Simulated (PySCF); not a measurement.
## From MP2 to CCSD(T): MTl along the halogens

MP2 and CCSD(T) in PySCF with def2-SVP on every atom (core potentials on I, Tl, At), for the lowest determinant that a PBE0 search found; no spin–orbit coupling.

| molecule | state (unpaired electrons) | MP2 Re (Å) | MP2 ωe (cm⁻¹) | MP2 De (eV) | CCSD(T) Re (Å) | CCSD(T) ωe (cm⁻¹) | CCSD(T) De (eV) |
| --- | --- | --- | --- | --- | --- | --- | --- |
| TlF | singlet (closed shell) | 2.089 | 524 | 4.84 | 2.095 | 516 | 4.55 |
| TlCl | singlet (closed shell) | 2.509 | 307 | 4.01 | 2.520 | 302 | 3.88 |
| TlBr | singlet (closed shell) | 2.666 | 199 | 3.83 | ? | ? | ? |
| TlI | singlet (closed shell) | 2.869 | 152 | 3.35 | 2.883 | 150 | 3.23 |
| TlAt | singlet (closed shell) | 2.954 | 128 | 3.18 | 2.967 | 126 | 3.07 |

Q: Estimate the CCSD(T) values of TlBr by adding the mean shift from MP2 to CCSD(T) of the other rows, and compare with the calculation.

A: The mean shifts are +1.1 pm, -4 cm⁻¹ and -0.16 eV, which give 2.677 Å, 195 cm⁻¹ and 3.67 eV. CCSD(T)/def2-SVP gives Re = 2.678 Å, ωe = 196 cm⁻¹, De = 3.67 eV.

Q: What are the mean differences of MP2 from CCSD(T) over the whole series?

A: Re -1.1 pm, ωe +4 cm⁻¹, De +0.16 eV.

In a basis of this size CCSD(T) is itself not converged; it tends to give bonds that are too long and too weak.

Correlated steps freeze the inner cores (5 to 13 orbitals); shallow outer-core shells are correlated. Correlated levels converge slowly with the basis: in double zeta they bind strong bonds too weakly, by up to about 1 eV, and carry superposition errors of some tenths. These are scalar-relativistic numbers at best; spin–orbit coupling would shift them, the dissociation energy most. Where the molecule has an RHF reference, its open-shell atoms are computed with UHF.
